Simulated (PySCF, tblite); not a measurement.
Compound: C4H2F2O3.
Geometry (GFN2-xTB, Å), atoms numbered from 1 in this order:
```xyz
11
C4H2F2O3 angstrom
O      2.0258    0.8619    1.2263
C      1.5847    0.2733    0.2767
O      2.3137   -0.2451   -0.6988
C      0.1351    0.0532    0.0778
C     -0.9971    0.3568    0.7313
C     -1.7038   -0.3545   -0.4046
F     -2.4959    0.3756   -1.1919
F     -2.3713   -1.4727   -0.1143
O     -0.4454   -0.6165   -0.9998
H      3.2610   -0.0871   -0.5507
H     -1.3014    0.8578    1.6221
```

Method used: PBE0/pcSseg-1 in PySCF (dipole) on a GFN2-xTB geometry, gas phase.

Take the most abundant isotopes and a rigid rotor. The values belong to one conformer with, in the numbering `[O:1]=[C:2]([OH:3])[C:4]1=[CH:5][C:6]([F:7])([F:8])[O:9]1`, O1–C2–O3–H 0°, O1–C2–C4–C5 0°.

(1) Give the principal moments of inertia and the rotational constants in GHz.

(2) What kind of rotor is it?

(3) What does the inertial defect say?

(4) Give the other two planar moments, Paa and Pbb, and the rms extents of the mass along the axes.

(5) Which lines would a microwave search look for?

(6) Estimate the classical rotational partition function at 25 K, 50 K and 100 K.

Results:

(1) Ia = 119.45, Ib = 530.68, Ic = 562.88 u·Å²; 505379 MHz·u·Å²/I gives 4231, 952.3 and 897.8 MHz, that is A = 4.2308, B = 0.9523, C = 0.8978 GHz.

(2) A near-prolate asymmetric top; Ray's κ = -0.967.

(3) Not planar: Δ = Ic − Ia − Ib = -87.25 u·Å². For a rigid frame Δ = −2 Σ m c², so Σ m c² = 43.63 u·Å² lies off the ab plane: 0.00 from hydrogen and 43.63 from heavier atoms. The atom farthest from that plane is 1.07 Å away.

(4) Paa = Σ m a² = (Ib + Ic − Ia)/2 = 487.05 and Pbb = Σ m b² = (Ia + Ic − Ib)/2 = 75.83 u·Å². With the mass M = 136.00 u, the rms extents √(P/M) along a, b and c are 1.89, 0.75, 0.57 Å.

(5) The dipole components are |μa| = 1.52 D, |μb| = 0.24 D, |μc| = 0.00 D; the mirror of this Cs structure is the ab plane, so μc vanishes by symmetry and there are no c-type lines. Intensities carry the squares of the components, which stand as 1.00 : 0.03 (a : b). Some lines, for components of 0.1 D or more:

| type | branch | J(Ka,Kc) | MHz | lower level (cm⁻¹) |
| --- | --- | --- | --- | --- |
| b | R | 2(0,2) ← 1(1,1) | 421 | 0.171 |
| a | R | 1(0,1) ← 0(0,0) | 1850 | 0.000 |
| b | Q | 1(1,0) ← 1(0,1) | 3333 | 0.062 |
| b | Q | 2(1,1) ← 2(0,2) | 3388 | 0.185 |
| a | R | 2(1,2) ← 1(1,1) | 3646 | 0.171 |
| a | R | 2(0,2) ← 1(0,1) | 3700 | 0.062 |
| a | R | 2(1,1) ← 1(1,0) | 3755 | 0.173 |
| b | R | 1(1,1) ← 0(0,0) | 5129 | 0.000 |
| b | R | 2(1,2) ← 1(0,1) | 6924 | 0.062 |
| b | Q | 2(2,1) ← 2(1,2) | 9999 | 0.293 |
| b | R | 2(2,1) ← 1(1,0) | 13590 | 0.173 |

(6) Point group Cs, symmetry number σ = 1; q = (√π/σ)·√((kT/h)³/(ABC)), k/h = 20836.6 MHz/K: 11100 at 25 K, 31300 at 50 K, 88600 at 100 K.

Its GFN2-xTB frequencies are all real (lowest 50 cm⁻¹). Constants of a rigid frame at the computed geometry: no zero-point averaging, no centrifugal distortion.

The run took 32 s wall on one thread, x86-64 server, no GPU, shared host. This is the PBE0/pcSseg-1 job that gave the dipole, with the shieldings it also computed.
